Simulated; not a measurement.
Species: the bismuth ion Bi4+. Configuration: [Xe] 4f14 5d10 6s1 (the NIST ground configuration).

Calculated with a radial shooting solver on a logarithmic mesh with Libxc functionals: Dirac Kohn-Sham, BLYP, spin-unpolarised, spherical densities, point nucleus.

Energy parts (hartree):
total: -21579.1716
kinetic: 25246.2896
electron-nucleus: -54602.3785
Hartree: 8175.4664
exchange-correlation: -398.5492

Orbitals (lengths in bohr, moments of r in powers of bohr; r(90%) holds 90 % of the orbital's charge):
| orbital | occ. | eigenvalue (hartree) | r(90%) | <1/r> | <r^4> |
|---|---|---|---|---|---|
| 1s1/2 | 2 | -3328.474 | 0.0290 | 103.4 | 3.324e-07 |
| 2s1/2 | 2 | -598.7305 | 0.103 | 25.62 | 0.00004740 |
| 2p1/2 | 2 | -575.2468 | 0.0902 | 25.54 | 0.00002788 |
| 2p3/2 | 4 | -489.9561 | 0.102 | 20.24 | 0.00004564 |
| 3s1/2 | 2 | -145.6436 | 0.252 | 9.385 | 0.001709 |
| 3p1/2 | 2 | -135.0492 | 0.244 | 9.291 | 0.001477 |
| 3p3/2 | 4 | -115.9526 | 0.266 | 7.903 | 0.002122 |
| 3d3/2 | 4 | -98.62415 | 0.240 | 7.804 | 0.001385 |
| 3d5/2 | 6 | -94.57658 | 0.247 | 7.498 | 0.001542 |
| 4s1/2 | 2 | -34.58069 | 0.540 | 3.990 | 0.03712 |
| 4p1/2 | 2 | -29.97731 | 0.548 | 3.879 | 0.03902 |
| 4p3/2 | 4 | -25.26945 | 0.597 | 3.399 | 0.05507 |
| 4d3/2 | 4 | -17.79212 | 0.620 | 3.204 | 0.06285 |
| 4d5/2 | 6 | -16.91375 | 0.635 | 3.097 | 0.06957 |
| 5s1/2 | 2 | -7.28342 | 1.18 | 1.672 | 0.8559 |
| 4f5/2 | 6 | -7.20916 | 0.693 | 2.767 | 0.1012 |
| 4f7/2 | 8 | -7.00728 | 0.703 | 2.726 | 0.1069 |
| 5p1/2 | 2 | -5.68597 | 1.27 | 1.551 | 1.138 |
| 5p3/2 | 4 | -4.77444 | 1.40 | 1.375 | 1.672 |
| 5d3/2 | 4 | -2.53732 | 1.77 | 1.106 | 4.190 |
| 5d5/2 | 6 | -2.42302 | 1.82 | 1.068 | 4.757 |
| 6s1/2 | 1 | -1.87440 | 2.79 | 0.6606 | 26.08 |

The highest occupied level is 6s1/2 at -51.005 eV. Summed over all electrons, <r^2> = 35.96 bohr^2, which gives a Langevin (diamagnetic) susceptibility term of -28.5 x 10^-6 cm^3/mol. The density falls to 0.001 e/bohr^3 at r = 3.21 bohr. For comparison, the ionisation energy in NIST's Atomic Spectra Database is 54.86 eV (measured). In exact Kohn-Sham theory the highest level is minus the ionisation energy, but local and semilocal functionals leave it too shallow, through self-interaction and a potential that decays too fast; potentials with the right tail come closer.

Beside tabulated values, note that spin-unpolarised runs miss the spin-polarisation part of the exchange energy of open shells.

Cost: the calculation behind this took 0.19 s on one thread (processor not recorded).
